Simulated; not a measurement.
Coupled-cluster diagnostics for Si4C5.

Geometry of the singlet (PBE0-D4/def2-SVP):

```tsv
atom	x (Å)	y (Å)	z (Å)
Si1	1.613	-0.918	-1.617
Si2	2.432	-0.854	0.678
Si3	-0.985	-0.428	-2.164
Si4	-2.415	0.396	0.576
C5	0.297	-0.514	-0.314
C6	-1.123	-0.622	-0.386
C7	0.175	1.217	1.210
C8	-1.043	1.373	1.450
C9	1.049	0.351	0.567
```

Correlated methods freeze 25 core orbitals. Another isomer (singlet) lies 0.38 eV lower at PBE0-D4/def2-TZVP; other spin states weren't run for this one.

Estimate the CCSD(T) correlation energy, the shares of MP2 and (T), T1 and the reference's ⟨S²⟩ for: charge 0, singlet, own geometry in def2-SVP; and the rough time on 4 threads of Intel Xeon Platinum 8488C on a shared host.


```csv
state,basis,correlation (eV),MP2 share (%),(T) share (%),T1,⟨S²⟩ (pure),wall time,remarks
"charge 0, singlet, own geometry",def2-SVP,-29.075,91.4,6.4,0.023,0.00 (0.00),17 s,"large T1 (0.023), restricted SCF unstable"
```
Customary marks for T1 are 0.02 (closed shells), 0.045 (open shells) and about 0.05 (3d metals). T1 exceeds 0.02 in 1 of 1 rows and 0.045 in 0; the higher it lies, the less the single-reference result can be trusted.
